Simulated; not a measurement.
The same redistribution along the group B, Ga, In.

Computed with an electronic-structure code on PBE0-D4/def2-TZVP structures; ΔE is electronic, products minus reactants. CCSD(T)/CBS adds triple-zeta CCSD(T) − MP2 to the extrapolated MP2 energy (def2 sets, frozen cores). DFT in def2-TZVPP. Elements past krypton have def2 core potentials. For Ga, In, Mg outer-core shells are correlated without core-valence functions, which leaves a few kJ/mol of doubt a bond. Scalar relativity is left out up to krypton. Each species was taken in one conformer, which may not be the lowest.

```
                                                                     reaction  MP2/CBS(def2) (kcal/mol)  PBE0-D4 (kcal/mol)  B2PLYP (kcal/mol)  PBE-D4 (kcal/mol)
                            `CB(C)N` + `C[O][MgH]` → `COB(C)N` + `[CH3][MgH]`                       6.9                 4.6                5.7                4.5
`[CH3][Ga]([CH3])[NH2]` + `C[O][MgH]` → `C[O][Ga]([CH3])[NH2]` + `[CH3][MgH]`                      17.9                15.8               16.3               15.2
`[CH3][In]([CH3])[NH2]` + `C[O][MgH]` → `C[O][In]([CH3])[NH2]` + `[CH3][MgH]`                      21.9                20.4               21.2               18.8
```

(1) Give the CCSD(T)/CBS values in the same order. (Best estimate.)

Largest T1 diagnostic: 0.015, for `C[O][In]([CH3])[NH2]`.

Results:

(1) The program gave: 5.8, 16.9, 20.7 kcal/mol.

Wall-clock times of runs on species here: PBE0-D4/def2-TZVP vibrational analysis (7 runs), 11 s to 3.2 min each. They ran on 2 to 4 threads of various AMD EPYC and Arm Neoverse processors (where recorded), plus one NVIDIA H100 GPU for 2 of the runs. Some shared hosts and GPUs; development build.
